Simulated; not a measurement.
Reaction (formal loss of a carbene): `BN([SiH3])[SiH2]C` → `BN([SiH3])[SiH3]` + `[CH2]` (triplet)

Program: an electronic-structure code. Geometries: PBE0-D4/def2-TZVP. ΔE: electronic, gas phase. CCSD(T)/CBS adds triple-zeta CCSD(T) − MP2 to the extrapolated MP2 energy (def2 sets, frozen cores). This one scheme is used for every species. Functionals use def2-TZVPP. Triplets are unrestricted, without spin–orbit coupling. Each species was taken in one conformer, which may not be the lowest.

`BN([SiH3])[SiH2]C`:

Cartesian coordinates in Å:
```
B 0.600 1.600 0.752
N -0.302 0.678 0.189
Si -1.577 1.167 -0.904
Si -0.111 -1.022 0.608
C 1.418 -1.741 -0.170
H 1.452 1.204 1.503
H 0.525 2.767 0.486
H -2.908 0.919 -0.291
H -1.418 2.607 -1.212
H -1.492 0.366 -2.155
H -0.065 -1.157 2.086
H -1.328 -1.716 0.099
H 1.376 -1.654 -1.259
H 2.310 -1.218 0.182
H 1.519 -2.799 0.085
```

`BN([SiH3])[SiH3]`:

Z-matrix (Å, degrees):
```
Si
N 1 1.751
H 1 1.486 2 109.8
H 1 1.481 2 108.6 3 120.7
H 1 1.486 2 109.8 3 -118.7
Si 2 1.756 1 120.4 3 59.2
B 2 1.409 1 122.4 3 -120.9
H 6 1.483 2 110.5 1 -119.3
H 6 1.487 2 107.5 1 -0.1
H 6 1.483 2 110.5 1 119.2
H 7 1.198 2 120.6 1 0.0
H 7 1.203 2 119.0 1 -180.0
```

`[CH2]` (triplet):

```xyz
3

C    -0.126    0.238   -0.061
H     0.551    0.330    0.774
H    -0.425   -0.568   -0.713
```

```json
{"level": "r2SCAN-D4", "ΔE (kcal/mol)": "111.2"}
{"level": "r2SCAN0-D4", "ΔE (kcal/mol)": "110.2"}
{"level": "PBE-QIDH", "ΔE (kcal/mol)": "115.0"}
{"level": "HF/def2-TZVPP", "ΔE (kcal/mol)": "79.1"}
```

(1) What does CCSD(T)/CBS give? (Best estimate.)

Largest T1 diagnostic among the species: 0.013.

Answers

(1) Computed: +115.9 kcal/mol. The listed levels differ from it by -4.7, -5.7, -0.9, -36.8 kcal/mol.

In def2-TZVPP, CCSD(T) changes the Hartree–Fock value by +33.8 kcal/mol (the triples alone add +2.8 kcal/mol) and MP2 changes it by +37.3 kcal/mol. From r2SCAN to r2SCAN0 (25 % exact exchange), in def2-TZVPP and without D4, ΔE moves by −1.1 kcal/mol.

CCSD(T)/CBS has its own doubt, a few kJ/mol and more with outer-core shells, so smaller differences from it don't rank the levels.

Wall times of runs on species here (3 to 15 atoms): PBE0-D4/def2-TZVPP single point (3 runs), 0.5 to 4.5 s each on 2 to 4 threads, plus one NVIDIA H100 GPU for one of the runs; r2SCAN-D4/def2-TZVPP single point (3 runs), 0.91 to 8 s each on 2 to 4 threads, plus one NVIDIA H100 GPU for one of the runs; CCSD(T)/def2-TZVPP single point (3 runs), 1 s to 2.5 min each on 2 to 4 threads, plus one NVIDIA H100 GPU for one of the runs; PBE0-D4/def2-TZVP vibrational analysis (3 runs), 1.9 s to 3.5 min each on 2 to 4 threads, plus one NVIDIA H100 GPU for one of the runs. They ran on AMD EPYC 7R13 or Arm Neoverse N1. The hosts and some GPUs were shared with other jobs. The program was a development build.
